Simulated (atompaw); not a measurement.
## Building the PAW (atompaw) potential for U (LDA (PW92), scalar-relativistic).

Input for atompaw 4.2.0.5:

```
U 92
LDA-PW scalarrelativistic loggrid 2001 logderivrange -6 5 276
7 7 6 5 0 0
7 0 1.75
7 1 0
6 2 1
5 3 3
0 0 0
c
c
c
c
c
v
v
c
c
c
c
v
v
c
c
c
v
c
v
3
3.00 2.35 2.70 2.90
n
n
y
0.05
n
y
0.55
n
custom polynom2 7 10 vanderbiltortho sinc
4 0 troulliermartins
2.40
3.00
2.75
3.00
3.00
3.00
1.70
1.70
PWSCFOUT
UPFDX 0.0125d0 UPFXMIN -7.d0 UPFZMESH 92.d0
END
```

Command:

```bash
atompaw < U.input > U.log
```

Output (summary file):

```
Completed calculations for U (AE)

 Exchange-correlation type: LDA, Perdew-Wang correlation

 Radial integration grid is logarithmic
 r0 =   7.5405733E-05 h =   6.9373274E-03   n =      2001 rmax =   8.0000000E+01

 Scalar relativistic calculation

 AEatom converged in  36 iterations
   nz     =  92.00
   delta  =       1.531244013958E-14

 All Electron Orbital energies:
  n  l      occupancy      energy
  1  0      2.0000000E+00 -8.5277608E+03
  2  0      2.0000000E+00 -1.5946484E+03
  3  0      2.0000000E+00 -4.0267197E+02
  4  0      2.0000000E+00 -1.0262739E+02
  5  0      2.0000000E+00 -2.2917788E+01
  6  0      2.0000000E+00 -3.6400228E+00
  7  0      1.7500000E+00 -4.1365448E-01
  2  1      6.0000000E+00 -1.3244405E+03
  3  1      6.0000000E+00 -3.2771501E+02
  4  1      6.0000000E+00 -7.8152064E+01
  5  1      6.0000000E+00 -1.5331459E+01
  6  1      6.0000000E+00 -1.8230852E+00
  7  1      0.0000000E+00 -1.6308469E-01
  3  2      1.0000000E+01 -2.6282274E+02
  4  2      1.0000000E+01 -5.3585088E+01
  5  2      1.0000000E+01 -7.3815815E+00
  6  2      1.0000000E+00 -2.7869781E-01
  4  3      1.4000000E+01 -2.7525687E+01
  5  3      3.0000000E+00 -3.6116111E-01

 Total energy
   Total                    :   -55930.11482301331853

 ---
 Completed calculations for U (SC)

 Exchange-correlation type: LDA, Perdew-Wang correlation

 Radial integration grid is logarithmic
 r0 =   7.5405733E-05 h =   6.9373274E-03   n =      2001 rmax =   8.0000000E+01

 Scalar relativistic calculation

 SCatom converged in   4 iterations
   nz     =  92.00
   delta  =       2.257371684403E-16

 Valence Electron Orbital energies:
  n  l      occupancy      energy
   6  0      2.0000000E+00 -3.6400228E+00
   7  0      1.7500000E+00 -4.1365448E-01
   6  1      6.0000000E+00 -1.8230852E+00
   7  1      0.0000000E+00 -1.6308469E-01
   6  2      1.0000000E+00 -2.7869781E-01
   5  3      3.0000000E+00 -3.6116111E-01

 Total energy
   Total                    :   -55930.11482295525639
   Valence                  :    -1000.09635888467074

 PAW parameters:
       lmax =            3
         rc =    3.0061092232255393
        irc =         1528
   rc_shape =    2.3580459115919594
    rc_vloc =    2.7090119209699268
    rc_core =    2.9036225229734991
   Vloc: Norm-conserving Troullier-Martins with l= 4;e=   0.0000E+00
   Projector type: improved polynomial pseudization + Vanderbilt ortho.
   Sinc^2 compensation charge shape zeroed at   2.3580E+00

 Number of basis functions     8
 No.   n  nodes  l      Energy         Cp coeff         Occ
  1    6    5    0   -0.3640023E+01  0.1079793E+01  0.2000000E+01
  2    7    6    0   -0.4136545E+00  0.3316027E+01  0.1750000E+01
  3    6    4    1   -0.1823085E+01  0.2863871E+01  0.6000000E+01
  4    7    5    1   -0.1630847E+00 -0.1548848E+01  0.0000000E+00
  5    6    3    2   -0.2786978E+00 -0.3736955E+01  0.1000000E+01
  6  999    4    2    0.5000000E-01  0.1252373E+01  0.0000000E+00
  7    5    1    3   -0.3611611E+00  0.1150479E+03  0.3000000E+01
  8  999    2    3    0.5500000E+00  0.1637459E+03  0.0000000E+00

 Eigenvalues of overlap operator (in the basis of projectors):
    1        4.87176332E-01
    2        5.09370673E-01
    3        1.80270613E+00
    4        2.26714271E+00
    5        7.15468940E+02
    6        1.35698973E+04
    7        1.45766218E+04
    8        6.22310909E+04

 Orbital leakage outside PAW augmentation regions
   orb  is_core?  %out_of_sphere
   1 0    T           0.00
   2 0    T           0.00
   3 0    T           0.00
   4 0    T           0.00
   5 0    T           0.00
   6 0    F           0.53
   7 0    F          76.41
   2 1    T           0.00
   3 1    T           0.00
   4 1    T          -0.00
   5 1    T           0.00
   6 1    F           4.39
   7 1    F          94.32
   3 2    T           0.00
   4 2    T          -0.00
   5 2    T           0.00
   6 2    F          47.34
   4 3    T           0.00
   5 3    F           4.62

 Summary of PAW energies
   Total valence energy     :  -1000.09636783282735
   Smooth energy            :     20.11424528576435
   One center               :  -1020.21061311859171
   Smooth kinetic           :     16.34640381973766
   Vloc energy              :     -5.42150192726278
   Smooth exch-corr         :     -5.28783165211983
   One-center xc            :   -910.66119061755819
```

The run took about 26 s on one core of a shared server CPU.
